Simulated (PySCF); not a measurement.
Cartesian coordinates in Å; atom numbers follow the order of the lines, from 1:
```xyz
8

In    1.3150    0.6605   -0.8010
F     1.3778    2.5859   -0.6935
F     2.4656   -0.6393   -1.6421
F     0.7225   -0.1017    1.0739
In   -1.2825   -0.6816    0.7794
F    -2.4184    0.6189    1.6387
F    -1.3527   -2.6058    0.6573
F    -0.6891    0.0775   -1.0963
```

Geometry: PBE0-D3(BJ)/def2-SVP; GIAO absolute shieldings from PySCF 2.14.0 with density-fitted response routines, gas phase, scalar relativity only through the core potential, averaged over equivalent atoms.

At PBE0/pcSseg-1 (def2-TZVP on In) (202 basis functions, 57 s wall time on 1 thread of an Arm Neoverse N1, shared host):
```tsv
atoms	σ (ppm)
F4/F8	370.0
F2/F3/F6/F7	387.1
```

Predict the values at KT2/pcSseg-1 (def2-TZVP on In) on the same geometry.

## Answers


```tsv
atoms	σ at KT2/pcSseg-1 (def2-TZVP on In)	change
F4/F8	331.2	-38.8
F2/F3/F6/F7	335.4	-51.7
```

The largest change is at F2/F3/F6/F7 (fluorine bonded to In). Cost: 202 basis functions, 55 s wall time on 1 thread of an Arm Neoverse N1, shared host.

In is described by an effective core potential, so it has no shielding of its own here; spin–orbit effects on the atoms bonded to it, which can be large, are absent, and the values of these neighbours are rough.
